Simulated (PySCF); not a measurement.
Structure problem from calculated spectra and properties.

Formula: C6H14OSi.

| Quantity | Value |
| --- | --- |
| Triplet | lowest triplet excitation (Tamm–Dancoff): 6.31 eV [TDA PBE0/def2-SVPD] |
| Polarisability | 104.8 au [PBE0/def2-SVPD] |
| UV, strongest line | among the 10 lowest singlet transitions: S7 at 7.71 eV (161 nm, f = 0.095) [TDDFT PBE0/def2-SVPD] |
| UV, first state | lowest singlet excitation: 6.72 eV (185 nm, f = 0.057) [TDDFT PBE0/def2-SVPD] |
| 13C NMR | chemical shifts (computed TMS as zero) by class: 76.3 (1 C), 75.1 (1 C), 25.4 (2 C), 24.0 (2 C) ppm [GIAO PBE0/pcSseg-1] |
| Rotational structure | rotational constants A, B, C: 4.243, 0.845, 0.744 GHz [PBE0-D3(BJ)/def2-SVP] |
| Valence photoelectron | vertical ionisation energy: 8.96 eV [ΔSCF PBE0/def2-SVPD] |
| Dipole | 1.06 D [PBE0/def2-SVPD] |

Electronic properties: PySCF, gas phase, density fitting. Levels stand in brackets. Geometry: PBE0-D3(BJ)/def2-SVP, one conformer, isolated molecule. NMR classes are plain means over equivalent atoms (diastereotopic ones count apart unless rotation or inversion swaps them), as if these changed places fast.

Question: Propose a structure and show how it fits.

Answer: Numbering: `[CH3:1][CH:2]([CH3:3])[O:4][CH:5]1[CH2:6][SiH2:7][CH2:8]1`. Its formula, C6H14OSi, gives 1 degree of unsaturation: 1 ring and 0 π bonds in the structure found. 6 carbons fall into 4 classes; from least to most shielded: ring sp3 carbon bound to oxygen [C5] (76.3 ppm), chain sp3 carbon bound to oxygen [C2] (75.1 ppm), methyl carbon [C1/C3] (25.4 ppm, 2 C), ring sp3 carbon bound to silicon [C6/C8] (24.0 ppm, 2 C, up to 3.0 ppm apart in this geometry). The first electron is taken from the HOMO, whose largest Löwdin shares are 0.50 on the ether oxygen, 0.13 on an sp3 carbon bound to silicon and 0.07 on each of 2 atoms of one kind (sp3 carbon bound to oxygen). The optimised geometry has point group C1 and is an asymmetric top. Structure: `CC(C)OC1C[SiH2]C1`. Computed isomers that give other values at the same levels: `CO[C@@H]1CC[C@@H](C)[SiH2]1` (rotational constant A: 3.705 GHz; this holds for the one conformer computed); `C=C(O[SiH3])C(C)(C)C` (rotational constant A: 2.959 GHz; this holds for the one conformer computed); `CC[C@H]1C[SiH2]CCO1` (lowest singlet excitation: 6.96 eV (178 nm, f = 0.008)). The assignments are read from this structure; whether some other isomer fits the data as well wasn't checked.

The values belong to the conformer `[CH3:1][CH:2]([CH3:3])[O:4][CH:5]1[CH2:6][SiH2:7][CH2:8]1`: C1–C2–O4–C5 -73°, C2–O4–C5–C6 -150°.

Wall-clock times with 22 atoms in the input: PBE0/pcSseg-1 NMR shielding, 70 s; PBE0-D3(BJ)/def2-SVP geometry optimisation (3 runs), 88 s to 5.3 min each; TDDFT PBE0/def2-SVPD (2 runs), 12 to 14 min each. They ran on one thread of Arm Neoverse N1 (where recorded). Each time covers all that its run computed. Some hosts were shared with other jobs, which can slow a run.
